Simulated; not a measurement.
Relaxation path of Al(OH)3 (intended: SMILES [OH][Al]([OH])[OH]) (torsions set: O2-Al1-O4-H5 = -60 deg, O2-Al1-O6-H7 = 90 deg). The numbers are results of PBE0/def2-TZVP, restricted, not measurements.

SMILES: [OH][Al]([OH])[OH]
```xyz
7

Al     0.0259     0.0454     0.2071
O     -1.0617    -1.2097     0.2949
H     -1.9118    -1.3598    -0.0966
O     -0.3218     1.3701    -0.7290
H     -0.4995     1.5247    -1.6471
O      1.4445    -0.0270     1.0607
H      2.3243    -0.3435     0.9101
```
Charge 0, spin multiplicity 1.

Energy above the end point at the optimiser's evaluations (trial steps that it rejected included):

```csv
evaluation,kcal/mol
1,5.84
2,5.13
3,4.72
4,4.22
5,3.58
6,3.54
7,3.42
8,2.46
9,0.77
10,0.03
11,0.01
12,0.00
```

Distances along the way (Å):

| evaluation | Al1–O4 | Al1–O6 | Al1–O2 |
|---|---|---|---|
| 1 | 1.66 | 1.66 | 1.66 |
| 3 | 1.68 | 1.67 | 1.68 |
| 5 | 1.69 | 1.68 | 1.69 |
| 7 | 1.69 | 1.68 | 1.69 |
| 9 | 1.69 | 1.68 | 1.69 |
| 12 | 1.69 | 1.69 | 1.69 |

Outcome: the intended bonds are there; minimum (Cs). Another start of this set ends 1.59 kcal/mol lower at this level (same bonds; that end against this one: another conformation or arrangement; C3h).
